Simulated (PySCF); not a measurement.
PySCF job for Ga(H)(Cl)2(NH3) (Cl2GaH4N), SMILES N.[Cl][GaH][Cl] (of its parts, which are bonded in the computed structure), neutral, multiplicity 1, PBE-D3(BJ)/def2-SVP. Geometry: PBE-D3(BJ)/def2-SVP. The structure was generated by enumeration; whether it is a known compound was not checked.

```python
import numpy as np
from pyscf import gto, scf, dft, df
from pyscf.hessian import thermo

mol = gto.M(
    atom='''
    Ga    0.54646253    0.09476680    0.00000000
    H     2.07689863    0.42957239    0.00000001
    Cl   -0.38298587   -0.68815768    1.83794681
    Cl   -0.38298587   -0.68815767   -1.83794682
    N    -0.53346747    1.91901001    0.00000000
    H    -1.13662306    1.90267820    0.83599624
    H     0.01180083    2.79159109    0.00000000
    H    -1.13662306    1.90267821   -0.83599624
    ''',
    basis='def2-SVP',
    charge=0,
    spin=0,
    max_memory=1600,
    verbose=3,
)
mf = dft.RKS(mol, xc='pbe').density_fit(auxbasis='def2-universal-jkfit')
mf.disp = 'd3bj'
mf.grids.level = 3
mf.conv_tol = 1e-11
mf.max_cycle = 100
mf.kernel()

# [left out here: the lines that compute and print the analytic Hessian (its translational invariance restored by hand, since the grid's response is missing), thermochemistry and intensities]
```

Output:

```
converged SCF energy = -2901.24125211444

WARN: DFTD3 does not support analytical Hessian, using finite difference


WARN: Mole.unit (angstrom) is changed to Bohr

Mode                                 0                   1                   2
Irrep
Freq [cm^-1]                      118.1888            122.3495            125.6308
Reduced mass [au]                   3.1513             20.0829              1.0549
Force const [Dyne/A]                0.0259              0.1771              0.0098
Char temp [K]                     170.0473            176.0336            180.7548
Normal mode                   x     y     z       x     y     z       x     y     z
       0  Ga                 0.00 -0.00  0.04    0.02  0.05  0.00    0.00  0.00  0.00
       1   H                 0.00 -0.00  0.03    0.01  0.07  0.00    0.00 -0.00  0.00
       2  Cl                 0.02 -0.05  0.01   -0.03 -0.06 -0.08    0.01 -0.01  0.01
       3  Cl                -0.02  0.05  0.01   -0.03 -0.06  0.08   -0.01  0.01  0.01
       4   N                -0.00 -0.00 -0.17    0.04  0.06 -0.00   -0.00 -0.00 -0.04
       5   H                -0.02  0.20 -0.18    0.04  0.07 -0.00   -0.40 -0.26 -0.34
       6   H                -0.00 -0.00 -0.37    0.05  0.05 -0.00   -0.00  0.00  0.51
       7   H                 0.02 -0.20 -0.18    0.04  0.07  0.00    0.40  0.26 -0.34
Mode                                 3                   4                   5
Irrep
Freq [cm^-1]                      144.0320            349.6971            377.6681
Reduced mass [au]                   5.3467              6.9821             10.0835
Force const [Dyne/A]                0.0654              0.5031              0.8474
Char temp [K]                     207.2300            503.1362            543.3804
Normal mode                   x     y     z       x     y     z       x     y     z
       0  Ga                 0.07 -0.01 -0.00    0.00  0.06  0.00   -0.05 -0.00 -0.00
       1   H                 0.07 -0.04 -0.00    0.03 -0.07 -0.00   -0.04 -0.04  0.00
       2  Cl                -0.05  0.04 -0.03   -0.02 -0.02  0.05    0.04  0.03 -0.07
       3  Cl                -0.05  0.04  0.03   -0.02 -0.02 -0.05    0.04  0.03  0.07
       4   N                -0.08 -0.10  0.00    0.09 -0.14 -0.00    0.06 -0.12 -0.00
       5   H                -0.08 -0.21  0.00    0.10 -0.17  0.01    0.06 -0.10  0.00
       6   H                -0.23 -0.00 -0.00    0.09 -0.13  0.00    0.11 -0.16  0.00
       7   H                -0.08 -0.21  0.00    0.10 -0.17 -0.01    0.06 -0.10 -0.00
Mode                                 6                   7                   8
Irrep
Freq [cm^-1]                      391.1315            509.3511            565.4835
Reduced mass [au]                  26.1515              1.0869              1.1045
Force const [Dyne/A]                2.3572              0.1661              0.2081
Char temp [K]                     562.7512            732.8428            813.6049
Normal mode                   x     y     z       x     y     z       x     y     z
       0  Ga                 0.00  0.00 -0.07   -0.01  0.01 -0.00    0.00 -0.00  0.01
       1   H                 0.00  0.00  0.04    0.15 -0.78  0.00    0.00 -0.00  0.75
       2  Cl                -0.04 -0.04  0.08    0.01 -0.01 -0.00    0.01  0.00 -0.01
       3  Cl                 0.04  0.04  0.08    0.01 -0.01  0.00   -0.01 -0.00 -0.01
       4   N                -0.00  0.00 -0.03    0.02  0.05  0.00   -0.00 -0.00 -0.07
       5   H                 0.05 -0.06  0.01    0.01 -0.21 -0.01    0.25 -0.30  0.11
       6   H                -0.00  0.00  0.00   -0.34  0.28 -0.00    0.00 -0.00  0.12
       7   H                -0.05  0.06  0.01    0.01 -0.21  0.01   -0.25  0.30  0.11
Mode                                 9                  10                  11
Irrep
Freq [cm^-1]                      638.7558            644.6719           1133.3441
Reduced mass [au]                   1.1521              1.1675              1.2034
Force const [Dyne/A]                0.2770              0.2859              0.9108
Char temp [K]                     919.0274            927.5393           1630.6299
Normal mode                   x     y     z       x     y     z       x     y     z
       0  Ga                 0.00  0.00 -0.02    0.01  0.01  0.00    0.00  0.00 -0.00
       1   H                 0.00 -0.00  0.64    0.13 -0.54 -0.00   -0.00 -0.01  0.00
       2  Cl                 0.00  0.01  0.00   -0.00 -0.00 -0.00   -0.00  0.00  0.00
       3  Cl                -0.00 -0.01  0.00   -0.00 -0.00  0.00   -0.00  0.00 -0.00
       4   N                -0.00  0.00  0.08   -0.09 -0.03 -0.00    0.07 -0.09  0.00
       5   H                -0.28  0.34 -0.12   -0.06  0.33  0.02   -0.22  0.44 -0.17
       6   H                 0.00 -0.00 -0.15    0.43 -0.36  0.00   -0.44  0.26 -0.00
       7   H                 0.28 -0.34 -0.12   -0.06  0.33 -0.02   -0.22  0.44  0.17
Mode                                12                  13                  14
Irrep
Freq [cm^-1]                     1550.2604           1572.3850           1956.6532
Reduced mass [au]                   1.0560              1.0576              1.0213
Force const [Dyne/A]                1.4952              1.5406              2.3037
Char temp [K]                    2230.4796           2262.3119           2815.1883
Normal mode                   x     y     z       x     y     z       x     y     z
       0  Ga                 0.00 -0.00  0.00   -0.00 -0.00  0.00    0.01  0.00  0.00
       1   H                 0.00 -0.00 -0.00   -0.00  0.01 -0.00   -0.97 -0.20 -0.00
       2  Cl                 0.00 -0.00 -0.00   -0.00 -0.00 -0.00    0.00  0.00  0.00
       3  Cl                -0.00  0.00 -0.00   -0.00 -0.00  0.00    0.00  0.00 -0.00
       4   N                 0.00  0.00  0.06   -0.05 -0.04  0.00    0.00  0.00  0.00
       5   H                -0.17 -0.42 -0.08    0.49  0.21  0.38    0.00 -0.00 -0.00
       6   H                 0.00 -0.00 -0.73   -0.28  0.13 -0.00    0.00 -0.00 -0.00
       7   H                 0.17  0.42 -0.08    0.49  0.21 -0.38    0.00 -0.00  0.00
Mode                                15                  16                  17
Irrep
Freq [cm^-1]                     3362.8442           3490.6609           3511.6157
Reduced mass [au]                   1.0273              1.0927              1.0926
Force const [Dyne/A]                6.8445              7.8447              7.9382
Char temp [K]                    4838.3841           5022.2838           5052.4332
Normal mode                   x     y     z       x     y     z       x     y     z
       0  Ga                -0.00  0.00  0.00    0.00 -0.00  0.00   -0.00  0.00 -0.00
       1   H                 0.00 -0.00 -0.00    0.00 -0.00 -0.00    0.00  0.00  0.00
       2  Cl                -0.00 -0.00  0.00    0.00 -0.00 -0.00   -0.00 -0.00  0.00
       3  Cl                -0.00 -0.00 -0.00   -0.00  0.00 -0.00   -0.00 -0.00 -0.00
       4   N                -0.03  0.03  0.00   -0.00  0.00 -0.08   -0.06 -0.05  0.00
       5   H                 0.34  0.03 -0.49   -0.40 -0.01  0.54    0.19 -0.00 -0.28
       6   H                -0.29 -0.42  0.00   -0.00 -0.00 -0.01    0.44  0.69 -0.00
       7   H                 0.34  0.03  0.49    0.40  0.01  0.54    0.19 -0.00  0.28
temperature 298.1500 [K]
pressure 101325.00 [Pa]
Rotational constants [GHz] 3.53936 1.78814 1.47778
Symmetry number 1
Zero-point energy (ZPE) 0.04685 [Eh]   123004.363 [J/mol]
                           tot       elec      trans        rot        vib
Entropy [J/mol/K]       360.581      0.000    171.937    116.868     71.776
Cv [J/mol/K]             95.638      0.000     12.472     12.472     70.694
Cp [J/mol/K]            103.952      0.000     20.786     12.472     70.694
Internal energy [J/mol]                      3718.434   3718.434 134686.004
Internal energy [Eh]   -2901.18712  -2901.24125
Enthalpy [J/mol]                             6197.391   3718.434 134686.004
Enthalpy [Eh]          -2901.18618
Gibbs free energy [J/mol]                  -45065.651 -31125.767 113286.008
Gibbs free energy [Eh] -2901.22712
mode   freq/cm-1   IR/(km/mol)
   1      118.19         2.892
   2      122.35         6.981
   3      125.63         0.067
   4      144.03        10.305
   5      349.70        24.953
   6      377.67         8.699
   7      391.13        68.638
   8      509.35        25.785
   9      565.48         6.957
  10      638.76       138.140
  11      644.67        91.682
  12     1133.34       187.680
  13     1550.26        21.968
  14     1572.38        16.517
  15     1956.65       141.204
  16     3362.84        10.462
  17     3490.66        55.467
  18     3511.62        47.093
max |gradient| / (hartree/bohr): 7.421794698694943e-05
APT charges: [ 1.393  -0.3188 -0.5781 -0.5781 -0.514   0.2071  0.1817  0.2071]
```

Self-consistency was reached.

Cost: very roughly 120 core-seconds.
